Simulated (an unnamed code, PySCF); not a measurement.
Al2F4H4N2, neutral, multiplicity 1. Atoms are numbered in the order given.

```xyz
12

Al     0.0000     0.0000     1.3892
Al     0.0000     0.0000    -1.3892
N      1.3552     0.0000     0.0000
H      1.9664     0.8208     0.0000
H      1.9664    -0.8208     0.0000
F      0.0000    -1.4497     2.2126
F      0.0000     1.4497     2.2126
N     -1.3552     0.0000     0.0000
H     -1.9664     0.8208     0.0000
H     -1.9664    -0.8208     0.0000
F      0.0000    -1.4497    -2.2126
F      0.0000     1.4497    -2.2126
```
Charge 0, spin multiplicity 1.

Coordinates come from a B3LYP-D3(BJ)/def2-SVP optimisation. The isomer is the one that the SMILES or the coordinates give; other isomers of the formula were not compared. One conformer was computed; it need not be the lowest.

Vertical ionisation energy (IE) and electron affinity (EA) in eV. Rows of orbital energies are one-electron estimates. Where ΔSCF, EOM or ADC give a negative EA the extra electron is unbound and the value depends on the basis.

| level | IE | EA |
|---|---|---|
| −ε(HOMO), −ε(LUMO), PBE0/def2-TZVP (PySCF) | 10.04 | 0.53 |
| −ε(HOMO), −ε(LUMO), PBE/def2-TZVP (PySCF) | 8.34 | 1.37 |
| ΔSCF, CAM-B3LYP/def2-SVPD (unnamed code), final states of multiplicity 2 and 2 | ? | ? |
| ΔSCF, PBE/def2-SVPD (unnamed code), final states of multiplicity 2 and 2 | 11.30 | 0.03 |

Problem. Some entries are withheld; supply them. (The exact figures need the calculation; the answer reports its results.)

Solution. 
- ΔSCF, CAM-B3LYP/def2-SVPD (unnamed code), final states of multiplicity 2 and 2, IE: 12.57
- ΔSCF, CAM-B3LYP/def2-SVPD (unnamed code), final states of multiplicity 2 and 2, EA: -0.25

Problem. What vertical singlet–triplet gap does ΔSCF give with CAM-B3LYP/def2-SVPD (unnamed code) and with PBE/def2-SVPD (unnamed code)? (The exact figures need the calculation; the answer reports its results.)

Solution. 8.29 and 6.92 eV (triplet above singlet where positive).
